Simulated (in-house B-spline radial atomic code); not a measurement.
Checks on a self-consistent run for Fr⁴¹⁺, [Kr] 4d10. Level of theory: Dirac-Hartree-Fock, average of configuration, Fermi nucleus of rms radius 5.6951 fm; calculated with a B-spline radial code for spherical atoms.

| orbital | q | ε (Eh) | <1/r> | <r²> | small-component weight |
| --- | --- | --- | --- | --- | --- |
| 1s1/2 | 2 | -3807.32269 | 111.259 | 0.000305671 | 0.11186 |
| 2s1/2 | 2 | -755.56174 | 27.8154 | 0.00454354 | 0.026092 |
| 2p1/2 | 2 | -728.49581 | 27.7255 | 0.00317478 | 0.02617 |
| 2p3/2 | 4 | -621.51045 | 21.3493 | 0.00434405 | 0.022609 |
| 3s1/2 | 2 | -237.55712 | 10.2556 | 0.0289313 | 0.0090105 |
| 3p1/2 | 2 | -225.44802 | 10.1483 | 0.0261634 | 0.0089384 |
| 3p3/2 | 4 | -200.52065 | 8.49033 | 0.0320431 | 0.0079489 |
| 3d3/2 | 4 | -181.31241 | 8.35982 | 0.0241822 | 0.0077756 |
| 3d5/2 | 6 | -176.16966 | 8.00716 | 0.0257401 | 0.0075164 |
| 4s1/2 | 2 | -101.30118 | 4.67122 | 0.122196 | 0.003617 |
| 4p1/2 | 2 | -95.83456 | 4.58279 | 0.12073 | 0.0035381 |
| 4p3/2 | 4 | -88.30030 | 4.03942 | 0.140356 | 0.0032313 |
| 4d3/2 | 4 | -79.50411 | 3.89371 | 0.134325 | 0.003049 |
| 4d5/2 | 6 | -77.98756 | 3.77341 | 0.14013 | 0.002964 |

Electron-electron repulsion V_ee = 5180.8927 hartree.

**Question.** What total energy follows from the eigenvalues?

**Answer.** The eigenvalues count the repulsion twice, so E = Σqε - V_ee = -18112.577 - 5180.893 = -23293.470 hartree; the run printed -23293.470.

**Question.** Does the Dirac virial theorem hold?

**Answer.** For a point nucleus E = -2c²Σq·w, with w the small-component weight. Here Σq·w = 0.61979 and c = 137.0360, so the ratio E/(-2c²Σq·w) is 1.000675; the finite nucleus accounts for the departure from 1.

**Question.** What diamagnetic shielding (Lamb formula) and susceptibility (Langevin formula) do the radii give?

**Answer.** σ = (α²/3)Σq<1/r> = 648.129/(3·137.036²) = 11505 ppm, and χ = -0.79199×10⁻⁶·Σq<r²> = -2.335×10⁻⁶ cm³/mol with Σq<r²> = 2.9483 bohr². Both are non-relativistic formulas without the paramagnetism of open shells; for so heavy an element the full relativistic shielding is larger by tens of per cent and can be twice as large.

Timing: the calculation behind this took 0.4 s of wall time on one thread (processor not recorded).
